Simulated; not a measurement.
Reaction (ligand exchange at the Si–C bond): `S=C[SiH2]S` + `O[SiH](F)F` → `F[SiH](F)O[SiH2]S` + `C=S`

Isolated molecules relaxed with PBE0-D4/def2-TZVP; ΔE leaves out vibrations. CCSD(T)/CBS adds triple-zeta CCSD(T) − MP2 to the extrapolated MP2 energy (def2 sets, frozen cores). This one scheme is used for every species. One conformer a species, not always the lowest.

```json
{"species": "`S=C[SiH2]S`", "CCSD(T)/CBS(def2) energy (Eh)": "-1125.08237"}
{"species": "`O[SiH](F)F`", "CCSD(T)/CBS(def2) energy (Eh)": "-565.23707"}
{"species": "`F[SiH](F)O[SiH2]S`", "CCSD(T)/CBS(def2) energy (Eh)": "-1253.37132"}
{"species": "`C=S`", "CCSD(T)/CBS(def2) energy (Eh)": "-436.98974"}
```

(1) Work out ΔE.

Largest T1 diagnostic among the species: 0.016.

Results:

(1) ΔE = (-1253.37132) + (-436.98974) − (-1125.08237) − (-565.23707) = -0.04162 Eh = -26.1 kcal/mol.

From PBE to PBE0 (25 % exact exchange), in def2-TZVPP and without D4, ΔE moves by −1.9 kcal/mol. In def2-TZVPP, CCSD(T) changes the Hartree–Fock value by +5.5 kcal/mol (the triples alone add +1.0 kcal/mol) and MP2 changes it by +6.2 kcal/mol.

Wall times of runs on species here (4 to 10 atoms): PBE0-D4/def2-TZVPP single point (4 runs), 0.6 to 4.9 s each on 2 to 4 threads; PBE0-D4/def2-TZVP vibrational analysis (3 runs), 12 s to 2.1 min each on 2 threads. They ran on Arm Neoverse V1 or Arm Neoverse V2 (where recorded). Some hosts were shared, and the program was a development build.
